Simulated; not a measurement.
All-electron atom: Fr4+ in [Xe] 4f14 5d9 6s2 6p3 7s1 (not the ground configuration). All-electron calculation, scalar-relativistic Kohn-Sham, LDA (Slater exchange, Perdew-Wang correlation), spin-polarised, spherical densities, finite nucleus; open shells are filled with parallel spins first (spin-orbit coupling, left out, can overturn this in heavy ions); Fermi nuclear charge, rms radius 5.6951 fm. Program: a radial shooting solver on a logarithmic mesh with Libxc functionals.

X-ray form factor f0, the Fourier transform of the density (f0(0) = 83):

sin(theta)/lambda (1/angstrom),f0 (electrons)
0.05,82.058
0.1,79.550
0.15,76.152
0.2,72.428
0.25,68.676
0.3,65.022
0.4,58.254
0.5,52.359
0.6,47.275
0.8,39.085
1,32.839
1.25,26.741
1.5,22.050
2,16.295

The calculation behind this took 0.31 s of wall time on one thread (processor not recorded).
